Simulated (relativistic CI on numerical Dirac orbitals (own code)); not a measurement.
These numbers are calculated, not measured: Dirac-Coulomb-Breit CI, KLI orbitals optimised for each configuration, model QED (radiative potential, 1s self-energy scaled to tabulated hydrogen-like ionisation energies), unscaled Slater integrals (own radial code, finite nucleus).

The strongest absorption lines from the ground level of an ion, among the configurations computed and to levels below about 341 eV (vacuum wavelength in Å, gf): 58.004 (2), 80.712 (5.2), 80.936 (5), 81.278 (3.2), 81.363 (3.4), 106.92 (1.2), 111.67 (4.9), 113.53 (2.5).

Problem. Which ion is it?
A. Ac24+
B. Pa24+
C. Fr20+
D. Ac22+

Solution. D. Ac22+ has 67 electrons and the ground level 4f14.5s2.5p5 2P°_3/2; the strongest line goes to 4f14.5s2.5p4.5d 2D_5/2. The pattern of lines fixes the number of electrons, and along that sequence the line energies rise steadily with the charge (about as its square where n changes within one kind of shell, about linearly where n is kept but much faster in heavy ions where fine structure, which grows about as Z⁴, sets the gap, and irregularly where shells cross), which fixes Z. Configurations outside the model, such as inner-shell arrays, can give stronger lines. At this charge energies of transitions that change n are usually good to better than 1 %, and those within a shell (Δn = 0) to a few per cent.

LS names give the leading component of a level, which can be under half, so a name can repeat, a term be missing and a line seem to break the LS rules.

The run behind this took 1.8 s of wall time on one thread of Arm Neoverse V2. The host was shared with other jobs.
